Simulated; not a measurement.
Results of a calculation; reference values are marked as such.
Species: Ra70+. Configuration: [Ar] (the NIST ground configuration).

Code: a radial shooting solver on a logarithmic mesh with Libxc functionals. Model: scalar-relativistic Kohn-Sham, PBE, spin-polarised, spherical densities, finite nucleus; Fermi nuclear charge, rms radius 5.7211 fm.

Energy parts (hartree):
part                       energy
total                 -19187.6288
kinetic                22934.2799
electron-nucleus      -43742.2892
Hartree                 1842.2113
exchange-correlation    -221.8308

Orbitals (lengths in bohr, moments of r in powers of bohr; r(max) is where P^2 peaks; r(90%) holds 90 % of the orbital's charge):
| orbital | occ. | eigenvalue (hartree) | r(max) | <r^4> | r(90%) | <r^2> |
|---|---|---|---|---|---|---|
| 1s | 2 | -4041.954 | 0.008785 | 2.473e-07 | 0.0268 | 0.0002962 |
| 2s | 2 | -913.3301 | 0.05148 | 0.00003323 | 0.0945 | 0.004379 |
| 2p | 6 | -803.7673 | 0.04343 | 0.00002858 | 0.0910 | 0.003808 |
| 3s | 2 | -358.4322 | 0.1406 | 0.0009432 | 0.217 | 0.02531 |
| 3p | 6 | -326.8153 | 0.1406 | 0.001014 | 0.222 | 0.02582 |

The highest occupied level is 3p at -8893.1 eV. The density falls to 0.001 e/bohr^3 at r = 0.48 bohr. Summed over all electrons, <r^2> = 0.2377 bohr^2, which gives a Langevin (diamagnetic) susceptibility term of -0.188 x 10^-6 cm^3/mol. For comparison, the ionisation energy in NIST's Atomic Spectra Database is 8730 eV (theoretical). In exact Kohn-Sham theory the highest level is minus the ionisation energy, but local and semilocal functionals leave it too shallow, through self-interaction and a potential that decays too fast; potentials with the right tail come closer.

Beside tabulated values, note that scalar-relativistic runs lack spin-orbit coupling.

Cost: the calculation behind this needed 0.11 s of wall time on one thread (processor not recorded).
